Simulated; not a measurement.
All-electron atom: V in [Ar] 3d3 4s2. Calculated with a radial shooting solver on a logarithmic mesh with Libxc functionals: Dirac Kohn-Sham, OLYP, spin-unpolarised, spherical densities, point nucleus; open shells are shared between the two j in proportion to 2j + 1.

Spin-orbit splittings of the eigenvalues, e(l+1/2) - e(l-1/2), with zeta = 2 splitting/(2l+1) and mean radii in bohr:

shell,occ.,splitting (eV),zeta (eV),<r> j=l-1/2,<r> j=l+1/2
2p,6,7.104,4.736,0.2719,0.2747
3p,6,0.8288,0.5525,1.009,1.017
3d,3,0.06683,0.02673,1.426,1.432
4p,0,0.02555,0.01703,5.139,5.191

The calculation behind this took 0.16 s of wall time on one thread (processor not recorded).
